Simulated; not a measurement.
Species: Al IV. Configuration: [Ne].

Calculated with a radial shooting solver on a logarithmic mesh with Libxc functionals: non-relativistic Kohn-Sham, PBE, spin-polarised, spherical densities, point nucleus.

Energy parts (hartree):
| part | energy |
|---|---|
| total | -240.26430 |
| kinetic | 239.91830 |
| electron-nucleus | -561.06479 |
| Hartree | 98.55865 |
| exchange-correlation | -17.67645 |

Orbitals (lengths in bohr, moments of r in powers of bohr; r(90%) holds 90 % of the orbital's charge):
orbital  occ.  eigenvalue (hartree)     <r>  <1/r>    <r^2>  r(90%)
1s          2             -56.71349  0.1205  12.58  0.01955   0.215
2s          2              -5.22385  0.6248  2.339   0.4671   0.987
2p          6              -3.82687  0.5978  2.221   0.4522    1.01

The highest occupied level is 2p at -104.13 eV. The electron density at the nucleus is 1401 e/bohr^3. Summed over all electrons, <r^2> = 3.686 bohr^2, which gives a Langevin (diamagnetic) susceptibility term of -2.92 x 10^-6 cm^3/mol.

Timing: the calculation behind this needed 1.1 s of wall time on one thread (processor not recorded).
